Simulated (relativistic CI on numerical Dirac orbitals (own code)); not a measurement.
Calculated at this level of theory: Dirac-Coulomb-Breit CI, KLI orbitals optimised for each configuration, QED by a radiative potential, unscaled Slater integrals (own radial code, finite nucleus).

The strongest absorption lines from the ground level of an ion, among the configurations computed and to levels below about 105000 eV (vacuum wavelength in Å, gf): 0.1179 (0.0082), 0.1192 (0.015), 0.1219 (0.03), 0.1223 (0.013), 0.1279 (0.08), 0.1291 (0.038), 0.1487 (0.38), 0.1544 (0.23).

Task: Which ion is it?
A. At LXXXIV
B. Lu LXX
C. At LXXXII
D. Es XCVIII

Result: A. At LXXXIV has 2 electrons and the ground level 1s2 1S_0; the strongest line goes to 1s 2p 1P°_1. The pattern of lines fixes the number of electrons, and along that sequence the line energies rise steadily with the charge (about as its square where n changes within one kind of shell, about linearly where n is kept but much faster in heavy ions where fine structure, which grows about as Z⁴, sets the gap, and irregularly where shells cross), which fixes Z. Configurations outside the model, such as inner-shell arrays, can give stronger lines. At this charge energies of transitions that change n are usually good to better than 1 %, and those within a shell (Δn = 0) to a few per cent.

LS names give the leading component of a level, which can be under half, so a name can repeat, a term be missing and a line seem to break the LS rules.

Cost: a run of the calculation behind this took 1.4 s of wall time on one thread (processor not recorded).
